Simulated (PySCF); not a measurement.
C4H11BO2.
SMILES: `COBOC(C)C`

Torsions of this conformer, `[CH3:1][O:2][BH:3][O:4][CH:5]([CH3:6])[CH3:7]`: C1–O2–B3–O4 -179°, O2–B3–O4–C5 0°, B3–O4–C5–C6 63°.

The closed-shell ground state was solved at several levels (PySCF, density fitting, gas phase, non-relativistic). One conformer (not necessarily the lowest) at the PBE0-D3(BJ)/def2-SVP geometry, without solvent, vibrations or thermal averaging.

| level | basis functions | HOMO (eV) | LUMO (eV) | gap (eV) | dipole (D) |
| --- | --- | --- | --- | --- | --- |
| B3LYP/pcJ-1 | 299 | -7.92 | 0.86 | 8.78 | 1.58 |
| B3LYP/def2-SVPD | 234 | -8.01 | 0.33 | 8.34 | 1.49 |

Question: Estimate the row for PBE0/pcSseg-1, a basis of 174 functions; the other rows only guide the guess.

Answer: HOMO -8.18 eV, LUMO 1.12 eV, gap 9.30 eV, dipole 1.60 D.

Question: Over all these levels, which gives the widest orbital gap and which the narrowest?

Answer: PBE0/pcSseg-1 (global hybrid, 25 % exact exchange) has the widest, 9.30 eV, and B3LYP/def2-SVPD (global hybrid, 20 % exact exchange) the narrowest, 8.34 eV. Functional and basis both differ between the two, so the spread mixes both effects.

Question: How far do the dipole and the HOMO energy spread over the levels?

Answer: The dipole runs from 1.49 to 1.60 D (mean 1.55 D) and the HOMO from -8.18 to -7.92 eV.

Wall times with 18 atoms in the input: PBE0/pcSseg-1 NMR shielding, 39 s; B3LYP/pcJ-1 indirect spin-spin coupling, 2.5 min; TDDFT B3LYP/def2-SVPD, 7.2 min. They ran on one thread of Arm Neoverse N1. The times give a sense of scale, and aren't a controlled comparison. The hosts were shared with other jobs, which can slow a run.
